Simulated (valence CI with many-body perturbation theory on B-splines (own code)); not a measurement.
## Rg39+: one-electron terms

Computed by relativistic CI+MBPT: four valence electrons over a frozen Dirac-Fock core [Xe] 4f14, radial functions for each j: 9 s, 9 p, 10 d, 8 f, 5 g, 3 h, 1 i, with the one-electron correlation potential Σ1, the two-electron term Σ2, the three-electron term Σ3, Breit, model QED; selected CI, second order for the rest (own B-spline code, finite nucleus).

The last digits are not significant, and no measured levels were compared; by estimate large intervals hold to a few tenths of a per cent, small ones and those within an open d or f shell to about a per cent. The list stops below the first excitations out of the core. Only levels of the ground parity were solved; by the run's estimate the other parity begins above the list, which can be wrong where configurations are misplaced. The start configuration was taken from a lighter ion of the sequence.

These are the spectroscopic orbitals of the CI (the correlating ones are not listed), shaped by the core and the other valence electrons. h is the expectation value of the core's Dirac-Fock operator, without the valence repulsion; Σ1 is computed up to l = 3 at one energy for each symmetry, that of its lowest orbital but kept below the first core excitation, so for empty shells it is not the orbital's own correlation shift; Breit and QED include the response of the core.

```
Orbital  h (hartree)  Σ1 (cm⁻¹)  Breit (cm⁻¹)  QED (cm⁻¹)  ⟨r⟩ (bohr)
  6s1/2      -45.162     -16596          9070        6616      0.7450
  7s1/2      -30.076      -6716          4865        3582       1.117
  8s1/2      -21.521      -3575          2869        2157       1.564
  6p1/2      -43.113     -16805         13590        1282      0.7613
  7p1/2      -28.937      -7088          7477         716       1.141
  8p1/2      -20.819      -3824          4382         437       1.597
  6p3/2      -39.074     -11019          5401        1355      0.8456
  7p3/2      -26.709      -5173          3114         788       1.240
  8p3/2      -19.453      -2933          2318         492       1.712
  5d3/2      -57.404     -22031         10598       -1030      0.5214
  6d3/2      -35.918     -10835          4949        -354      0.8714
  7d3/2      -24.897      -5498          2815        -191       1.288
  5d5/2      -55.929     -19797          6468        -379      0.5375
  6d5/2        -35.2     -10733          3169       -74.4      0.8907
  7d5/2      -24.487      -5486          1877       -34.9       1.311
  5f5/2      -48.114     -39132          2833       -1071      0.5540
  6f5/2      -31.434     -11727          1571        -449      0.9325
  5f7/2      -47.716     -33101           853        -775      0.5606
  6f7/2      -31.224     -11140           591        -313      0.9398
  5g7/2      -40.239                     -331        -596      0.5655
  5g9/2      -40.172                    -1244        -513      0.5679
```

Among the shells of the start configuration 5d4, Σ1 is largest in size for 5d3/2, where it is 0.17 % of h.

Lowest root of each symmetry, sizes in configuration state functions:

```tsv
J	Parity	Roots	Reference	Variational	Second order	Change by selected CI (cm⁻¹)	Change by second order (cm⁻¹)
0	even	5	34	8294	56171	-4986	-3
1	even	4	69	17039	165293	-3868	-8
2	even	8	117	25957	266710	-4658	-15
3	even	6	121	24700	312591	-4796	-24
4	even	7	129	25456	334742	-4709	-25
5	even	2	103	21081	252524	-4048	-19
6	even	2	84	18044	219896	-4371	-16
```

Cost: the calculation behind this needed 2.3 min of wall time on one thread of Intel Xeon Platinum 8375C (Ice Lake). The host was shared with other jobs.
